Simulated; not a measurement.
Input (wB97X-V/def2-TZVPD):

Input:
```yaml
crystal:
  periodic: [false, false, false]
  atoms:
    - {symbol: Sc, position_ang: [0.00000000, 0.00000000, -0.00000000]}
    - {symbol: F, position_ang: [-1.68376152, -1.02125008, 0.09544745]}
    - {symbol: F, position_ang: [0.00850404, 1.81774207, -0.76345022]}
    - {symbol: F, position_ang: [1.67525747, -0.79649199, 0.66800276]}
basis:
  gaussian:
    orbitals: def2-TZVPD
hamiltonian:
  xc: {name: wB97X-V}
magnetization: {spin_polarized: true, initial_magnetization: 2}
output: {forces: true}
```

Output:

```
Functional definition: wB97X-V
integrals: 0.12 GiB planned
1139 factors; their error is unknown
integrals: 0.15 GiB planned
268 factors; integrals over basis functions are off by at most 6.0e-5 eV
mean field: 1.39 GiB planned
mean field evaluation 1: about -28844.0152 eV, gradient 3.1e1 eV
mean field evaluation 2: about -28842.3255 eV, gradient 4.6e1 eV
mean field evaluation 4: about -28848.3661 eV, gradient 3.1e0 eV
mean field evaluation 8: about -28848.5058 eV, gradient 2.0e-1 eV
mean field evaluation 16: about -28848.5520 eV, gradient 5.6e-3 eV
mean field evaluation 32: about -28848.5520 eV, gradient 5.3e-5 eV
mean field -28848.55204990 eV, -1060.1647335829 hartree, gradient 9.1e-6 eV, S^2 2.015617; 4 other end points of the search recorded, 0 dependent functions left out
the calculation of the forces begins
reference -28848.55204915 eV, -1060.1647335553 hartree; 25, 23 occupied and 143, 145 virtual orbitals, 1139 factors
Total energy: -28848.55204915 eV, -1060.1647335553 hartree
Atom 0 at     0.000000     0.000000    -0.000000 Å, force     0.000092     0.000056    -0.000005 eV/Å
Atom 1 at    -1.683762    -1.021250     0.095447 Å, force     0.036317     0.022027    -0.002059 eV/Å
Atom 2 at     0.008504     1.817742    -0.763450 Å, force    -0.000195    -0.039289     0.016499 eV/Å
Atom 3 at     1.675257    -0.796492     0.668003 Å, force    -0.036214     0.017206    -0.014435 eV/Å
Dipole moment:    -0.000014    -0.000009     0.000001 e Å
```

This is a triplet, an excited state of ScF3, whose ground state is the closed-shell d0 singlet. It is a single point at a D3h geometry from B3LYP-D3(BJ)/def2-TZVP; other spins were not relaxed.
